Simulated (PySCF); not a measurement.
**Electric field gradients and quadrupole coupling constants**

Compound: RuCp(CO)2(CHO), C8H6O3Ru (singlet state).
Cartesian coordinates in Å at the PBE0-D3(BJ)/def2-SVP level; atoms count from 1:
```xyz
18
C8H6O3Ru angstrom
Ru     0.003    0.138   -0.531
C     -0.966    0.395    1.494
C      0.050    1.410    1.389
C      1.297    0.764    1.266
C      1.070   -0.658    1.294
C     -0.323   -0.870    1.469
H     -2.033    0.569    1.624
H     -0.114    2.486    1.393
H      2.264    1.254    1.158
H      1.833   -1.432    1.246
H     -0.816   -1.840    1.468
C      1.322    0.083   -1.840
O      2.155    0.064   -2.628
C     -1.080    1.209   -1.594
O     -1.753    1.888   -2.228
C     -0.829   -1.498   -1.454
O     -1.095   -2.529   -0.895
H     -1.040   -1.417   -2.556
```

Field gradients from the PBE0/pcSseg-1 (def2-TZVP on Ru) density (PySCF, non-relativistic but for the core potentials past Kr), principal values in atomic units, ordered |Vxx| ≤ |Vyy| ≤ |Vzz|:

```csv
atom,Vxx,Vyy,Vzz
O13,-0.0778,-0.1112,0.1891
O15,-0.0762,-0.1120,0.1882
O17,0.4355,1.2544,-1.6900
```

Problem. Find the asymmetry η = (Vxx − Vyy)/Vzz and the couplings χ = eQV/h (234.96 MHz × Q in barn × V in au), with Q(17O) = −0.0256 b.

Solution. 
| atom | environment | nucleus | η | χzz (MHz) | χxx (MHz) | χyy (MHz) |
| --- | --- | --- | --- | --- | --- | --- |
| O13 | oxygen bonded to C | 17O | 0.18 | -1.137 | 0.468 | 0.669 |
| O15 | oxygen bonded to C | 17O | 0.19 | -1.132 | 0.458 | 0.674 |
| O17 | oxygen bonded to C | 17O | 0.48 | 10.17 | -2.62 | -7.55 |

The tensor is traceless: Vxx + Vyy + Vzz = 0.

Problem. What is Vzz at O13 in SI units (1 au = 9.71736 × 10²¹ V/m²)?

Solution. 0.1891 au = 1.837 × 10²¹ V/m².

Problem. And the gradient at the other heavy atoms, for which no coupling is worked out here?

Solution. 
```
atom                     environment  Vzz (au)     η
  C2  carbon bonded to 2 C, Ru and H     0.267  0.24
  C3  carbon bonded to 2 C, Ru and H     0.301  0.17
  C4  carbon bonded to 2 C, Ru and H     0.314  0.16
  C5  carbon bonded to 2 C, Ru and H     0.260  0.25
  C6  carbon bonded to 2 C, Ru and H     0.352  0.31
 C12       carbon bonded to O and Ru    -0.706  0.11
 C14       carbon bonded to O and Ru    -0.707  0.12
 C16    carbon bonded to O, Ru and H     0.560  0.15
```

Were the hydrogens deuterons (Q(2H) = 0.00286 b), χzz would run from 165 kHz (H18) to 210 kHz (H10, H7, H8 and H9).

Isolated species at its PBE0-D3(BJ)/def2-SVP geometry, gas phase. Atoms past krypton carry effective core potentials; spin–orbit coupling is left out. The small basis limits the accuracy of the gradients.

Timing: the PBE0/pcSseg-1 Ru:def2-TZVP NMR shielding run behind this (18 atoms in its input) took 5 min of wall time on one thread of Intel Xeon at 2.5 GHz, with a peak memory of 1.5 GiB. The host was shared with other jobs.
